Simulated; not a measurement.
Q: The mean radii <r> (bohr) of the occupied orbitals of an atom or ion are listed with their occupations. Calculated with a radial shooting solver on a logarithmic mesh with Libxc functionals: non-relativistic Kohn-Sham, PBE, spin-polarised, spherical densities, point nucleus.

| orbital | occ. | <r> |
|---|---|---|
| 1s | 2 | 0.01526 |
| 2s | 2 | 0.06310 |
| 2p | 6 | 0.05315 |
| 3s | 2 | 0.1478 |
| 3p | 6 | 0.1389 |

Name the element and its charge. Open shells, if any, are filled with parallel spins first.

A: Z = 99, einsteinium, charge +81: Es81+ in [Ar]. The 1s radius gives Z: for a bare nucleus <r> = 1.5/Z, 0.01515 bohr for Z = 99, and screening makes it slightly larger (0.01526 here). The occupations add up to 18, and the charge is Z minus that.

The run behind this needed 0.12 s on one thread (processor not recorded).
